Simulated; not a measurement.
Results of a calculation; reference values are marked as such.
Correlation energies from several functionals, in hartree. Species: Er50+ [Ar]; I35+ [Ar]; Ca2+ [Ar]; Cn [Rn] 5f14 6d10 7s2; Au+ [Xe] 4f14 5d10. Code: a radial shooting solver on a logarithmic mesh with Libxc functionals. Model: non-relativistic Kohn-Sham, PBE, spin-polarised, spherical densities, point nucleus. Every spin shell is full or empty, so the densities are truly spherical. Functionals are evaluated on that one density, not self-consistently.

functional     Er50+      I35+      Ca2+       Cn      Au+
PW92         -2.2989   -2.1521   -1.5128  -12.205  -8.1735
VWN5         -2.3064   -2.1601   -1.5199  -12.251  -8.2070
PZ           -2.3067   -2.1571   -1.5100  -12.223  -8.1797
Wigner       -1.0017  -0.99725  -0.94684  -6.0869  -4.2345
Chachiyo     -2.2847   -2.1353   -1.4869  -12.085  -8.0836
PBE         -0.89692  -0.88142  -0.74050  -7.4206  -4.8160
PBEsol       -1.0560   -1.0347  -0.85854  -8.2425  -5.3874
LYP         -0.94805  -0.93226  -0.78864  -6.2578  -4.2628
P86          -1.3791   -1.2397  -0.84273  -8.2945  -5.4045
OP (B88)    -0.95735  -0.93875  -0.76809  -6.1745  -4.1844
TPSS        -0.90231  -0.88664  -0.74492  -7.4158  -4.8136
revTPSS     -0.91115  -0.89627  -0.76067  -7.4677  -4.8533
B95          -1.4029   -1.3087  -0.87940  -9.2860  -5.9658
Tao-Mo      -0.84745  -0.83127  -0.68637  -7.2921  -4.7083

Time and hardware: 5 timed runs behind this needed 0.17 to 0.54 s of wall time each (median 0.2 s), on one thread (processor not recorded).
